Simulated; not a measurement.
Consider the substitution at a C–Si bond: `BC[SiH2]Cl` + `OC(F)=[Se]` → `BCOC(F)=[Se]` + `[SiH3]Cl`.

Computed with an electronic-structure code on PBE0-D4/def2-TZVP structures; ΔE is electronic, products minus reactants. CCSD(T)/CBS is the MP2 limit (def2-TZVPP, def2-QZVPP) plus CCSD(T) − MP2 in def2-TZVPP, frozen cores. This one scheme is used for every species. DFT in def2-TZVPP. For Se outer-core shells are correlated without core-valence functions, which leaves a few kJ/mol of doubt a bond. Scalar relativity is left out up to krypton. One conformer a species, not always the lowest.

`BC[SiH2]Cl`:

```xyz
10

B     1.508   -0.569   -0.036
C     0.110   -0.480    0.600
Si   -0.972    0.678   -0.405
Cl   -2.830    0.774    0.475
H     2.366    0.209    0.267
H     1.741   -1.378   -0.886
H     0.104   -0.042    1.603
H    -0.442   -1.426    0.595
H    -1.163    0.182   -1.787
H    -0.422    2.053   -0.427
```

`OC(F)=[Se]`:

Cartesian coordinates in Å:
```
O -0.400 -0.595 0.767
C 0.145 -0.090 -0.313
F 0.471 -1.074 -1.107
Se 0.419 1.614 -0.691
H -0.635 0.145 1.344
```

`BCOC(F)=[Se]`:

Z-matrix (Å, degrees):
```
C
O 1 1.436
B 1 1.547 2 112.8
H 1 1.099 2 108.9 3 -123.5
H 1 1.099 2 108.9 3 123.8
C 2 1.300 1 118.7 3 179.6
H 3 1.192 1 122.4 2 -0.3
H 3 1.194 1 116.7 2 179.8
F 6 1.314 2 107.7 1 179.9
Se 6 1.772 2 130.1 1 -0.1
```

`[SiH3]Cl`:

```xyz
5

Si   -0.107    0.024    0.067
Cl    1.601   -0.366   -1.004
H    -1.145    0.519   -0.866
H     0.202    1.052    1.087
H    -0.552   -1.230    0.716
```

Task: Is it downhill or uphill in electronic energy at CCSD(T)/CBS, and by how much? (Estimate.)

Result: Computed: Uphill: ΔE = +98.8 kJ/mol.

Task: What do these levels give: PBE-D4, HF/def2-TZVPP, MP2/def2-TZVPP, CCSD(T)/def2-TZVPP, SCS-MP2/def2-QZVPP, HF/CBS(def2)? (An estimate is asked.)

Result: the program gave: PBE-D4 100.5, HF/def2-TZVPP 86.2, MP2/def2-TZVPP 103.8, CCSD(T)/def2-TZVPP 97.8, SCS-MP2/def2-QZVPP 97.2, HF/CBS(def2) 85.9 kJ/mol.

Largest T1 diagnostic among the species: 0.016.

In def2-TZVPP, CCSD(T) changes the Hartree–Fock value by +11.6 kJ/mol (the triples alone add +0.6 kJ/mol) and MP2 changes it by +17.6 kJ/mol.

Wall times of runs on species here (5 to 10 atoms): PBE-D4/def2-TZVPP single point (4 runs), 1.1 to 3.8 s each on 2 to 4 threads; PBE0-D4/def2-TZVPP single point (4 runs), 1.1 to 5.5 s each on 2 to 4 threads; CCSD(T)/def2-QZVPP single point, 24 s on 2 threads; PBE0-D4/def2-TZVP relaxation (4 runs), 5.5 s to 1.9 min each on 2 to 4 threads; PBE0-D4/def2-TZVP vibrational analysis (3 runs), 13 s to 2.9 min each on 2 threads; CCSD(T)/def2-TZVPP single point (4 runs), 2.6 s to 7.7 min each on 2 to 4 threads. The processor was Arm Neoverse V1 (where recorded). Some hosts were shared with other jobs. The program was a development build.
